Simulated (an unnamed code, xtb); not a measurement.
One start relaxed at several levels (xtb for GFN2-xTB, else the unnamed code in def2-TZVP; the unnamed code runs unrestricted): C2H7Si (intended: SMILES C[SiH]C), positions of Si2 and C3 exchanged.

```xyz
10

C     -0.0622    -0.9930     1.2367
Si    -0.2539     1.1765    -1.0290
C      0.9015     0.0295    -0.0503
H     -0.9604    -1.4203     0.7921
H      0.5417    -1.8132     1.6116
H     -0.3673    -0.3914     2.0885
H      1.6903    -0.8230    -0.9443
H     -0.8315     0.6123    -1.7613
H      0.3010     1.9395    -1.5695
H     -0.9590     1.6834    -0.3743
```
Charge 0, spin multiplicity 2.

Bonds are judged by distance (1.2 times the sum of covalent radii, 1.32 for bridging hydrogen, 1.5 where pieces are held stiffly; atoms across a flat four-ring of two O, N, S or halogen bridges, and doubly bridged s-block atoms, are not joined).

The multiplicity alone is fixed; the levels may sit in different spatial states.

```tsv
level	first stationary point	lowering from it (kcal/mol)	final structure	point group	C–C bonds (Å)	C–Si bonds (Å)	C–H bonds (Å)	lowest mode (cm⁻¹)	rough cost (core-s, shared machine)
GFN2-xTB	minimum	0.0	C[CH][SiH3]	C1	1.478	1.847	1.081 to 1.095	33	-
PBE	minimum	0.0	C[CH][SiH3]	C1	1.491	1.848	1.095 to 1.107	35	400
B3LYP (VWN5)	minimum	0.0	C[CH][SiH3]	C1	1.493	1.845	1.087 to 1.098	22	500
```

GFN2-xTB: Another start of this set ends 3.43 kcal/mol lower at this level (the intended structure, SMILES C[SiH]C; Cs).
GFN2-xTB: This xTB method has no spin polarisation; the multiplicity only sets the occupations.
PBE: Another start of this set ends 20.1 kcal/mol lower at this level (the intended structure, SMILES C[SiH]C; Cs).
PBE, B3LYP (VWN5): At the end point <S²> = 0.75.
B3LYP (VWN5): Another start of this set ends 16.8 kcal/mol lower at this level (the intended structure, SMILES C[SiH]C; Cs).
